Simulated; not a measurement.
C4H9Te, charge +1, singlet, geometry from GFN2-xTB (a state made from the parent by changing its charge) (all electrons, no relativity); BLYP/STO-3G.

The input:
Input:
```yaml
crystal:
  periodic: [false, false, false]
  atoms:
    - {symbol: C, position_ang: [-1.21496857, 1.15570888, -1.63644689]}
    - {symbol: C, position_ang: [-0.71599883, -0.14097393, -1.06652327]}
    - {symbol: C, position_ang: [0.65826560, -0.57857170, -1.50768188]}
    - {symbol: C, position_ang: [-1.75450443, -1.22049247, -0.96014708]}
    - {symbol: Te, position_ang: [0.48207736, 0.13130616, 0.84593827]}
    - {symbol: H, position_ang: [-2.08176034, 1.52024011, -1.08859853]}
    - {symbol: H, position_ang: [-1.53424090, 0.98774796, -2.66612809]}
    - {symbol: H, position_ang: [-0.44707509, 1.92869636, -1.64115046]}
    - {symbol: H, position_ang: [1.46570108, -0.52179477, -0.66404152]}
    - {symbol: H, position_ang: [0.69586907, -1.63400017, -1.77949510]}
    - {symbol: H, position_ang: [1.08461536, 0.07810005, -2.26678253]}
    - {symbol: H, position_ang: [-2.62602512, -0.87678817, -0.40637109]}
    - {symbol: H, position_ang: [-1.36699880, -2.12279332, -0.48804040]}
    - {symbol: H, position_ang: [-2.09487037, -1.48135303, -1.96338776]}
basis:
  gaussian:
    orbitals: STO-3G
hamiltonian:
  xc: blyp
total_charge: 1
accuracy: high
```

What the program printed (banner, timings and long lists left out):

```
Functional definition: BLYP
1057 factors; integrals over basis functions are off by at most 5.1e-9 eV
mean field evaluation 1: about -182441.0722 eV, gradient 2.1e1 eV
mean field evaluation 2: about -182435.9320 eV, gradient 3.9e1 eV
mean field evaluation 4: about -182442.9698 eV, gradient 2.4e0 eV
mean field evaluation 8: about -182442.8451 eV, gradient 4.6e-2 eV
mean field evaluation 16: about -182442.8451 eV, gradient 5.9e-6 eV
mean field -182442.84514428 eV, -6704.6508948504 hartree, gradient 7.2e-8 eV, S^2 0.000000; 0 other end points of the search recorded, 0 dependent functions left out
reference -182442.84519856 eV, -6704.6508968452 hartree; 42, 42 occupied and 14, 14 virtual orbitals, 1057 factors
Total energy: -182442.84519856 eV, -6704.6508968452 hartree
```
